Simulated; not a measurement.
Input (B2PLYP/def2-TZVPD):

Input:
```yaml
crystal:
  periodic: [false, false, false]
  atoms:
    - {symbol: K, position_ang: [-0.00000000, -0.00000000, -0.65261744]}
    - {symbol: O, position_ang: [0.00000000, 0.00000000, 1.54996642]}
basis:
  gaussian:
    orbitals: def2-TZVPD
hamiltonian:
  xc: {name: B2PLYP}
magnetization: {spin_polarized: true, initial_magnetization: 1}
correlation: {electrons: outside_noble_gas}
```

End of the output:

```
integrals: 0.03 GiB planned
584 factors; integrals over basis functions are off by at most 9.0e-4 eV
mean field: 0.26 GiB planned
mean field evaluation 1: about -18358.6291 eV, gradient 2.9e1 eV
mean field evaluation 2: about -18358.6389 eV, gradient 2.9e1 eV
mean field evaluation 4: about -18361.8021 eV, gradient 7.5e0 eV
mean field evaluation 8: about -18362.1032 eV, gradient 2.0e-1 eV
mean field evaluation 16: about -18362.1036 eV, gradient 1.1e-4 eV
mean field evaluation 32: about -18362.0835 eV, gradient 2.2e0 eV
mean field evaluation 64: about -18265.9221 eV, gradient 5.5e1 eV
mean field -18362.10356010 eV, -674.7948595530 hartree, gradient 8.2e-6 eV, S^2 0.757064; 4 other end points of the search recorded, 0 dependent functions left out
10 core orbitals not correlated, not the lowest: weight in the atoms' cores, before any rotation towards them, 0.568 or more for the frozen orbitals, at most 0.431 for the correlated occupied ones
reference -18362.10368904 eV, -674.7948642912 hartree; 4, 3 occupied and 62, 63 virtual orbitals, 584 factors
second order -6.88951657 eV of doubles, -0.00000000 eV of singles
Total energy: -18363.96385851 eV, -674.8632242586 hartree
```
